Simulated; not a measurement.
Species: Rb+. Configuration: [Kr] (the NIST ground configuration).

All-electron calculation, scalar-relativistic Kohn-Sham, XLYP, spin-polarised, spherical densities, point nucleus. Program: a radial shooting solver on a logarithmic mesh with Libxc functionals.

Energy parts (Ry):
total: -5963.75643
kinetic: 6108.20017
electron-nucleus: -14355.48590
Hartree: 2486.31713
exchange-correlation: -202.78782

Orbitals (lengths in bohr, moments of r in powers of bohr; r(90%) holds 90 % of the orbital's charge):
\begin{tabular}{lrrrrrr}
orbital & occ. & eigenvalue (Ry) & <r^2> & <r> & r(90%) & <r^4> \\ \hline
1s & 2 & -1105.774 & 0.002187 & 0.04029 & 0.0721 & 0.00001234 \\
2s & 2 & -148.0726 & 0.03728 & 0.1778 & 0.275 & 0.002399 \\
2p & 6 & -131.3282 & 0.02942 & 0.1551 & 0.253 & 0.001731 \\
3s & 2 & -22.30901 & 0.2996 & 0.5107 & 0.759 & 0.1415 \\
3p & 6 & -16.94122 & 0.3147 & 0.5189 & 0.790 & 0.1658 \\
3d & 10 & -8.06070 & 0.3385 & 0.5255 & 0.856 & 0.2387 \\
4s & 2 & -2.75752 & 2.403 & 1.451 & 2.14 & 9.126 \\
4p & 6 & -1.58051 & 3.432 & 1.719 & 2.61 & 20.06 \\
\end{tabular}

The highest occupied level is 4p at -21.504 eV. For comparison, the ionisation energy in NIST's Atomic Spectra Database is 27.290 eV (measured). In exact Kohn-Sham theory the highest level is minus the ionisation energy, but local and semilocal functionals leave it too shallow, through self-interaction and a potential that decays too fast; potentials with the right tail come closer. The density falls to 0.001 e/bohr^3 at r = 3.66 bohr.

Cost: the run behind this took 0.22 s (wall time) on one thread (processor not recorded).
